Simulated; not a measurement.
Reactions of FH₂InSe (`[F][InH][SeH]`).

Isolated molecules relaxed with PBE0-D4/def2-TZVP; ΔE leaves out vibrations. CBS: MP2 limit from def2 TZ/QZ plus the TZ coupled-cluster correction, frozen cores. This one scheme is used for every species. DFT in def2-TZVPP. No spin–orbit coupling; open shells (•) take unrestricted orbitals. Elements past krypton have def2 core potentials. For Br, Ga, In, Se outer-core shells are correlated without core-valence functions, which leaves a few kJ/mol of doubt a bond. Scalar relativity is left out up to krypton. One conformer a species, not always the lowest. Close contacts that the SMILES don't draw, and that count in the energies: Se···B 2.35 Å in `CBC[SeH]`.

| reaction | CCSD(T)/CBS(def2) (kJ/mol) |
| --- | --- |
| `[F][InH][SeH]` + `O[SiH2]S` → `[F][InH][SH]` + `O[SiH2][SeH]` | 21 |
| `[F][InH][SeH]` + `[CH3][AlH][C](=N)O` → `[CH3][AlH][C](=N)[SeH]` + `[OH][InH][F]` | 92 |
| `[F][InH][SeH]` + `FC[SiH3]` → `FC([SiH3])[SeH]` + `[F][InH2]` | 150 |
| `[F][InH][SeH]` + `CC(C)N` → `CC(C)[NH][InH][F]` + H₂Se | ? |
| `[F][InH][SeH]` + H₂ → `[SeH][InH2]` + H–F | 49 |
| `[F][InH][SeH]` + H₂ → H₂Se + `[F][InH2]` | 98 |
| `[F][InH][SeH]` + `N[SiH](Br)CF` → `N[SiH]([SeH])Br` + `F[CH2][InH][F]` | ? |
| `[F][InH][SeH]` + `CBC` → `CBC[SeH]` + `[F][InH2]` | ? |
| `[F][InH][SeH]` → `[F][InH]`• + `[SeH]`• | 314 |
| `[F][InH][SeH]` + `[OH][GaH][SH]` → `[OH][GaH][SeH]` + `[F][InH][SH]` | 8 |

(1) Fill in the missing values. (Best estimate.)

Largest T1 diagnostic: 0.021, for `[F][InH]`•.

Answers

(1) Computed: `[F][InH][SeH]` + `CC(C)N` → `CC(C)[NH][InH][F]` + H₂Se: +91.9 kJ/mol; `[F][InH][SeH]` + `N[SiH](Br)CF` → `N[SiH]([SeH])Br` + `F[CH2][InH][F]`: +66.9 kJ/mol; `[F][InH][SeH]` + `CBC` → `CBC[SeH]` + `[F][InH2]`: +138.8 kJ/mol.

Wall-clock times of runs on species here (2 to 15 atoms): PBE0-D4/def2-TZVPP single point (25 runs), 0.05 to 4.7 s each on 2 to 4 threads, plus one NVIDIA H100 GPU for one of the runs; PBE0-D4/def2-TZVP vibrational analysis (19 runs), 0.15 s to 2.6 min each on 2 to 4 threads. They ran on various AMD EPYC, Arm Neoverse and Intel Xeon processors (where recorded). Some hosts and some GPUs were shared, so the times are rough. The program was a development build.
